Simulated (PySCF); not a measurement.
bromotrifluoromethane (CBrF3), singlet, at a GFN2-xTB geometry. Base run: HF/STO-3G (PySCF).

PySCF was given this input:
```python
from pyscf import gto, scf

mol = gto.M(
    atom='''
F    -1.255211   -0.590163   -1.107334
C    -0.817884    0.019610   -0.022939
F    -1.315279   -0.587090    1.037016
F    -1.240675    1.268630   -0.036572
Br    1.120223   -0.026859    0.031418
''',
    basis='sto-3g',
    charge=0,
    spin=0,
    verbose=4,
)

mf = scf.RHF(mol)
mf.kernel()
```

Each row names what was changed in the base input (with any setting that the change needs).

```tsv
change	ΔE vs base (mEh)	fitting functions	dipole (D)
base	0.000	-	0.53
auxbasis = cc-pvqz-jkfit	6.013	642	0.53
only_dfj = on; auxbasis = def2-universal-jfit	-13.158	254	0.53
auxbasis = cc-pvdz-jkfit	829.0	451	0.53
auxbasis = default (with mf = mf.density_fit())	-0.302	572	0.53
auxbasis = cc-pvtz-jkfit	6.093	523	0.53
auxbasis = even-tempered beta=3.0	-67.911	262	0.53
auxbasis = autoaux	2.858	512	0.53
auxbasis = def2-universal-jfit	21758.6	254	0.01
auxbasis = def2-tzvp-ri	-2125.6	463	0.46
```

A fitting set is made for a task (jfit for Coulomb, jkfit for Coulomb and exchange, ri for correlation) and for a family of orbital bases.
